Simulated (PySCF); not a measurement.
# Electron correlation in Rn⁺ (radon, charge +1)

[Xe] 4f14 5d10 6s2 6p4 6d1, one real determinant (an excited configuration). Computed with PySCF 2.14 in x2c-TZVPPall with one added diffuse shell each of s, p, d, f type (12s8p7d4f, 99 functions), with the spin-free X2C one-electron Hamiltonian (Gaussian nucleus). Frozen: [Kr] 4d10 4f14; 25 electrons correlated.

| level | correlation energy (mhartree) |
| --- | --- |
| CCSD | -553.72 |
| (T) | -10.29 |
| CCSD(T) | -564.01 |

Diagnostics: T1 = 0.0051, D1 = 0.0243, largest double amplitude 0.078.

The real determinant used has ⟨L²⟩ near 8 against 12 for a pure F term, so it mixes terms. Spin-orbit coupling is strong in this species (close to jj coupling), so the high-spin LS determinant is a model state, not a physical level. The outer electron is Rydberg-like, and this basis confines it to a smaller radius and binds it less than a complete one would.

Cost of the coupled-cluster step: about 90 core-seconds, for 25 correlated electrons.

The reference is one real determinant that mixes LS terms of this configuration.

This basis was not built for core-valence correlation, so the inner-shell part is incomplete.

Spin-orbit coupling is strong in this species, so the high-spin LS determinant is a model state.
